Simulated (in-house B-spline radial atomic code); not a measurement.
## Sg+: [Xe] 4f14 5d10 5f14 6s2 (6p1/2)2 (6p3/2)3 (6d3/2)3 7s2 (7g7/2)1 (an excited or competing configuration)

All numbers are computed (Dirac-Hartree-Fock, average of the jj configuration; Fermi nucleus of rms radius 5.96664 fm) with an all-electron radial atomic-structure program (B-spline basis), not measured.

Screening seen three ways: the hydrogenic charge with the same mean radius, Z_r = [3n² - l(l+1)]/(2<r>), the one with the same energy, Z_e = n√(-2ε), and Slater's rules. Values are occupation-weighted means over j. An effective charge above Z reflects the relativistic contraction of the inner shells.

| shell | electrons | ε (eV) | <r> (bohr) | Z_r | Z_e | Slater |
| --- | --- | --- | --- | --- | --- | --- |
| 1s | 2 | -166120 | 0.01088 | 137.90 | 110.50 | 105.70 |
| 2s | 2 | -33108 | 0.04469 | 134.26 | 98.66 | 101.85 |
| 2p | 6 | -26770 | 0.04349 | 114.97 | 88.72 | 101.85 |
| 3s | 2 | -8841.3 | 0.1175 | 114.88 | 76.47 | 94.75 |
| 3p | 6 | -7088.1 | 0.1239 | 100.86 | 68.47 | 94.75 |
| 3d | 10 | -5514.9 | 0.116 | 90.49 | 60.40 | 84.85 |
| 4s | 2 | -2507.2 | 0.2527 | 94.96 | 54.30 | 78.25 |
| 4p | 6 | -1921.8 | 0.2756 | 83.46 | 47.54 | 78.25 |
| 4d | 10 | -1335.7 | 0.288 | 72.91 | 39.63 | 66.85 |
| 4f | 14 | -822.75 | 0.2761 | 65.19 | 31.11 | 55.45 |
| 5s | 2 | -643.88 | 0.5102 | 73.50 | 34.40 | 48.35 |
| 5p | 6 | -448.35 | 0.5767 | 63.29 | 28.70 | 48.35 |
| 5d | 10 | -241.62 | 0.6658 | 51.82 | 21.07 | 34.85 |
| 6s | 2 | -125.33 | 1.087 | 49.69 | 18.21 | 16.70 |
| 6p | 5 | -74.647 | 1.325 | 39.99 | 14.05 | 16.70 |
| 5f | 14 | -61.944 | 0.8532 | 36.92 | 10.67 | 23.45 |
| 6d | 3 | -26.989 | 1.915 | 26.64 | 8.45 | 6.30 |
| 7s | 2 | -23.921 | 2.688 | 27.35 | 9.28 | 5.15 |
| 7g | 1 | -1.1117 | 31.7 | 2.00 | 2.00 | - |

The least bound orbital is 7g7/2 at -1.112 eV, and it is also the most diffuse (<r> = 31.7 bohr). The part-filled 6p shell lies below the filled 7s shell in orbital energy.

For the 1s electron the small component carries 17.9 % of the norm, the zero-frequency Breit interaction raises the level by 852.4 eV, self-energy by 643.8 eV, and vacuum polarisation lowers it by 203 eV.

Run time: the calculation behind this took 7.2 s (wall time) on one thread (processor not recorded).
